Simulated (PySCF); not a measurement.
Here is a job for PySCF.
```python
from pyscf import gto, scf, dft

mol = gto.M(
    atom='''
N    -1.084208    0.034696   -0.003522
C     0.169541   -0.378673    0.005976
O     1.219079    0.204885    0.000415
H    -1.343784    1.022254   -0.018599
H    -1.836633   -0.632171    0.004077
''',
    basis='6-31g*',
    charge=0,
    spin=1,
    verbose=4,
)

mf = dft.UKS(mol)
mf.xc = 'wb97x'
mf.kernel()
```

Question: Predict the number of basis functions from WB97X/6-31G* in PySCF.

Answer: 46

Question: What is the computed total energy (WB97X/6-31G*)?

Answer: -4603.7064 eV

These values belong to the state on which the SCF converged, which isn't shown to be the lowest.
